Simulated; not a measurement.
The same group exchange along the group O, S, Se.

Calculated with an electronic-structure code (gas phase, PBE0-D4/def2-TZVP geometries, no zero-point term in ΔE). CCSD(T)/CBS is the MP2 limit (def2-TZVPP, def2-QZVPP) plus CCSD(T) − MP2 in def2-TZVPP, frozen cores. This one scheme is used for every species. For Se outer-core shells are correlated without core-valence functions, which leaves a few kJ/mol of doubt a bond. Scalar relativity is left out up to krypton. One conformer a species, not always the lowest.

```json
{"reaction": "`COB(F)F` + `[F][AlH2]` → `C[O][AlH][F]` + `FBF`", "MP2/CBS(def2) (eV)": "-0.20", "CCSD(T)/CBS(def2) (eV)": "-0.14"}
{"reaction": "`CSB(F)F` + `[F][AlH2]` → `C[S][AlH][F]` + `FBF`", "MP2/CBS(def2) (eV)": "-0.55", "CCSD(T)/CBS(def2) (eV)": "-0.53"}
{"reaction": "`C[Se]B(F)F` + `[F][AlH2]` → `C[Se][AlH][F]` + `FBF`", "MP2/CBS(def2) (eV)": "-0.71", "CCSD(T)/CBS(def2) (eV)": "-0.69"}
```

Largest T1 diagnostic: 0.013, for `FBF`.

Wall times of runs on species here: PBE0-D4/def2-TZVP vibrational analysis (8 runs), 3 s to 2.5 min each. They ran on 2 to 4 threads of various AMD EPYC and Arm Neoverse processors (where recorded), plus one NVIDIA H100 GPU for one of the runs. Some shared hosts and GPUs; development build.
